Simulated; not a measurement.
CH6BClSi2 (`ClC1B[SiH2][SiH2]1`) at its PBE0-D4/def2-TZVP geometry, where that method's forces vanish. Charge 0, multiplicity 1.

```xyz
11

Cl   -1.1908   -2.4835   -1.0622
C    -0.9248   -0.8201   -0.5409
B    -0.6086   -0.4777    0.9085
Si    0.1784    1.3212    1.0723
Si    0.8563    0.0071   -0.7769
H    -1.5497   -0.1541   -1.1372
H    -0.1676   -1.3301    1.6257
H    -0.4708    2.5298    0.5062
H     1.0998    1.6247    2.1891
H     0.8020    0.7395   -2.0636
H     1.9758   -0.9569   -0.7211
```

Q: What forces (eV/Å) does r2SCAN-D4/def2-TZVPP give on these atoms? (Best estimate.)

A: the program gave:
```
Cl1 -0.052 -0.261 -0.099
C2  -0.042  0.206  0.054
B3   0.071 -0.004  0.027
Si4  0.009  0.054  0.031
Si5  0.048  0.026  0.018
H6   0.001 -0.015 -0.014
H7  -0.013  0.012 -0.014
H8   0.011 -0.009 -0.001
H9  -0.013 -0.003 -0.011
H10 -0.002 -0.014  0.016
H11 -0.018  0.009 -0.005
```

Wall times of runs on this molecule (11 atoms): PBE0-D4/def2-TZVPP single point, 5.5 s; PBE0-D4/def2-TZVP vibrational analysis, 3.8 min. They ran on 4 threads of Arm Neoverse V1 (where recorded). Some hosts were shared with other jobs. The program was a development build.
